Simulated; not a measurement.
Coupled-cluster diagnostics for Ta₂C₂.

Geometry of the singlet (PBE-D4/def2-TZVP):

| atom | x (Å) | y (Å) | z (Å) |
| --- | --- | --- | --- |
| Ta1 | -1.515 | -1.927 | 0.481 |
| Ta2 | 1.522 | 1.921 | -0.483 |
| C3 | -0.419 | -0.524 | 0.133 |
| C4 | 0.413 | 0.530 | -0.131 |

In the def2 sets Ta takes a core potential; there is no spin–orbit coupling. Correlated methods freeze 2 core orbitals; core or outer-core shells of Ta are correlated, in sets that lack core-valence functions. Another isomer (triplet) lies 3.31 eV lower at PBE0-D4/def2-TZVP; other spin states weren't run for this one.

**Question.** Estimate the CCSD(T) correlation energy, the shares of MP2 and (T), T1 and the reference's ⟨S²⟩ for: charge 0, singlet, own geometry in def2-TZVPP; and the rough time on 4 threads of Arm Neoverse V2 on a shared host.

**Answer.** 
```csv
state,basis,correlation (eV),MP2 share (%),(T) share (%),T1,⟨S²⟩ (pure),wall time,remarks
"charge 0, singlet, own geometry",def2-TZVPP,-30.696,99.8,7.2,0.030,0.00 (0.00),70 s,restricted SCF unstable
```
Customary marks for T1 are 0.02 (closed shells), 0.045 (open shells) and about 0.05 (3d metals). T1 exceeds 0.02 in 1 of 1 rows and 0.045 in 0; the higher it lies, the less the single-reference result can be trusted.
